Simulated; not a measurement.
Ga2+, 29 electrons, occupied as [Ar] 3d10 4s0.5 4p0.5 (fractional occupations, a model configuration). All-electron calculation, Dirac Kohn-Sham, LDA (Slater exchange, Perdew-Wang correlation), spin-unpolarised, spherical densities, point nucleus; open shells fill j = l - 1/2 first. Program: a radial shooting solver on a logarithmic mesh with Libxc functionals.

Spin-orbit splittings of the eigenvalues, e(l+1/2) - e(l-1/2), with zeta = 2 splitting/(2l+1) and mean radii in bohr:

2p: occ. 6; splitting (eV) 27.60; zeta (eV) 18.40; <r> j=l-1/2 0.1885; <r> j=l+1/2 0.1920
3p: occ. 6; splitting (eV) 3.637; zeta (eV) 2.425; <r> j=l-1/2 0.6724; <r> j=l+1/2 0.6833
3d: occ. 10; splitting (eV) 0.4685; zeta (eV) 0.1874; <r> j=l-1/2 0.7937; <r> j=l+1/2 0.7994
4p: occ. 0.5; splitting (eV) 0.2536; zeta (eV) 0.1690; <r> j=l-1/2 2.455; <r> j=l+1/2 2.484
4d: occ. 0; splitting (eV) 0.02058; zeta (eV) 0.008234; <r> j=l-1/2 3.925; <r> j=l+1/2 3.935

Run time: the run behind this took 0.13 s of wall time on one thread (processor not recorded).
